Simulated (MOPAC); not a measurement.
Job for MOPAC: PM6 on FGaH4O (SMILES O.[F][GaH2]), a point of a bond scan (R = 2.240 Å).

```
PM6 1SCF PRECISE CHARGE=0 THREADS=1
FGaH4O

Ga     0.35456496 1    -0.41925866 1    -0.04569609 1
H      0.62777610 1    -1.19264869 1     1.27827245 1
H      1.26663665 1    -0.18702205 1    -1.29555498 1
F     -1.41404782 1    -0.28321277 1    -0.43270988 1
O      0.03842161 1     1.62799176 1     0.61154418 1
H     -2.13943967 1     1.56295537 1     0.09250905 1
H      0.44160570 1     2.30195500 1     0.05002015 1
```

It printed:

```
*******************************************************************************
 **                                                                           **
 **                              MOPAC v23.2.5                                **
 **                                                                           **
 *******************************************************************************
 ** MOPAC's Digital Object Identifier: https://doi.org/10.5281/zenodo.6511958 **
 **                                                                           **
 ** Please cite the open-source release paper for use of this MOPAC version:  **
 ** J. E. Moussa and J. J. P. Stewart (2026)                                  **
 ** MOPAC: An open-source semiempirical molecular orbital program             **
 ** J. Open Source Softw., 11(119), 8025, https://doi.org/10.21105/joss.08025 **
 *******************************************************************************

                              PM6 CALCULATION RESULTS

 *******************************************************************************
 *  PM6        - The PM6 Hamiltonian to be used
 *
 *
 *
 *                 CHARGE ON SYSTEM = 0
 *
 *
 *
 *  PRECISE    - TIGHTER CRITERIA TO BE USED
 *  1SCF       - DO 1 SCF AND THEN STOP
 *  THREADS=1  - MULTI-THREADING NOT USED
 *  T=         - A TIME OF 172800.0 SECONDS REQUESTED
 *  DUMP=N     - RESTART FILE WRITTEN EVERY 7200.0 SECONDS REQUESTED
 *******************************************************************************
PM6 1SCF PRECISE CHARGE=0 THREADS=1
 FGaH4O

   ATOM   CHEMICAL          X               Y               Z
  NUMBER   SYMBOL      (ANGSTROMS)     (ANGSTROMS)     (ANGSTROMS)

     1      Ga          0.35456496  *  -0.41925866  *  -0.04569609  *
     2       H          0.62777610  *  -1.19264869  *   1.27827245  *
     3       H          1.26663665  *  -0.18702205  *  -1.29555498  *
     4       F         -1.41404782  *  -0.28321277  *  -0.43270988  *
     5       O          0.03842161  *   1.62799176  *   0.61154418  *
     6       H         -2.13943967  *   1.56295537  *   0.09250905  *
     7       H          0.44160570  *   2.30195500  *   0.05002015  *



          CARTESIAN COORDINATES

    NO.       ATOM           X           Y           Z

     1        Ga          0.3546     -0.4193     -0.0457
     2         H          0.6278     -1.1926      1.2783
     3         H          1.2666     -0.1870     -1.2956
     4         F         -1.4140     -0.2832     -0.4327
     5         O          0.0384      1.6280      0.6115
     6         H         -2.1394      1.5630      0.0925
     7         H          0.4416      2.3020      0.0500

 General Reference for PM6:
 "Optimization of Parameters for Semiempirical Methods V: Modification of NDDO Approximations
 and Application to 70 Elements", J. J. P. Stewart, J. Mol. Mod., 13, 1173-1213 (2007)
 URL: https://link.springer.com/article/10.1007/s00894-007-0233-4

           Empirical Formula: H4 O Ga F  =     7 atoms



      MOLECULAR POINT GROUP   :   C1


      RHF CALCULATION, NO. OF DOUBLY OCCUPIED LEVELS = 10


 -------------------------------------------------------------------------------
 PM6 1SCF PRECISE CHARGE=0 THREADS=1
 FGaH4O



     1SCF WAS SPECIFIED, SO BFGS WAS NOT USED
     SCF FIELD WAS ACHIEVED


                              PM6 CALCULATION
                                                       MOPAC v23.2.5 Linux




          FINAL HEAT OF FORMATION =         -7.19230 KCAL/MOL =     -30.09260 KJ/MOL


          COSMO AREA              =        101.19 SQUARE ANGSTROMS
          COSMO VOLUME            =         82.77 CUBIC ANGSTROMS

          IONIZATION POTENTIAL    =         10.886922 EV
          HOMO LUMO ENERGIES (EV) =        -10.887 -3.191
          NO. OF FILLED LEVELS    =         10
          MOLECULAR WEIGHT        =        108.7644         POINT GROUP:  C1

          MOLECULAR DIMENSIONS (Angstroms)

            Atom       Atom       Distance
            H     6    H     2     4.08128
            F     4    H     7     3.19987
            H     3    H     2     2.56611


          SCF CALCULATIONS        =          1





   ATOM   CHEMICAL          X               Y               Z
  NUMBER   SYMBOL      (ANGSTROMS)     (ANGSTROMS)     (ANGSTROMS)

     1      Ga          0.35456496  *  -0.41925866  *  -0.04569609  *
     2       H          0.62777610  *  -1.19264869  *   1.27827245  *
     3       H          1.26663665  *  -0.18702205  *  -1.29555498  *
     4       F         -1.41404782  *  -0.28321277  *  -0.43270988  *
     5       O          0.03842161  *   1.62799176  *   0.61154418  *
     6       H         -2.13943967  *   1.56295537  *   0.09250905  *
     7       H          0.44160570  *   2.30195500  *   0.05002015  *

                             CARTESIAN COORDINATES

   1   Ga        0.354564960    -0.419258660    -0.045696090
   2    H        0.627776100    -1.192648690     1.278272450
   3    H        1.266636650    -0.187022050    -1.295554980
   4    F       -1.414047820    -0.283212770    -0.432709880
   5    O        0.038421610     1.627991760     0.611544180
   6    H       -2.139439670     1.562955370     0.092509050
   7    H        0.441605700     2.301955000     0.050020150


           Empirical Formula: H4 O Ga F  =     7 atoms



      MOLECULAR POINT GROUP   :   C1


                  EIGENVALUES
 -37.70001 -27.03715 -17.77303 -15.38222 -14.43554 -14.01093 -12.96806 -11.73366
 -11.36205 -10.88692  -3.19096   1.51371   1.98829   4.00160   5.34114   5.95850


              NET ATOMIC CHARGES AND DIPOLE CONTRIBUTIONS

  ATOM NO.   TYPE          CHARGE      No. of ELECS.   s-Pop       p-Pop
    1         Ga          -0.085229        3.0852     1.29090     1.79432
    2          H           0.147403        0.8526     0.85260
    3          H           0.125732        0.8743     0.87427
    4          F          -0.488300        7.4883     1.96637     5.52193
    5          O          -0.694370        6.6944     1.84886     4.84551
    6          H           0.701484        0.2985     0.29852
    7          H           0.293280        0.7067     0.70672
 DIPOLE           X         Y         Z       TOTAL
 POINT-CHG.    -2.334     2.958    -0.501     3.801
 HYBRID        -0.766     0.674    -0.281     1.058
 SUM           -3.100     3.632    -0.782     4.838


          ATOMIC ORBITAL ELECTRON POPULATIONS

     Atom    s        px        py        pz
    1 Ga   1.29090   0.49690   0.43729   0.86013
    2  H   0.85260
    3  H   0.87427
    4  F   1.96637   1.61636   1.93417   1.97140
    5  O   1.84886   1.66480   1.51484   1.66587
    6  H   0.29852
    7  H   0.70672

 **********************
 *                    *
 * JOB ENDED NORMALLY *
 *                    *
 **********************




 == MOPAC DONE ==
```

The run finished.

Cost: very roughly 0.020 core-seconds.
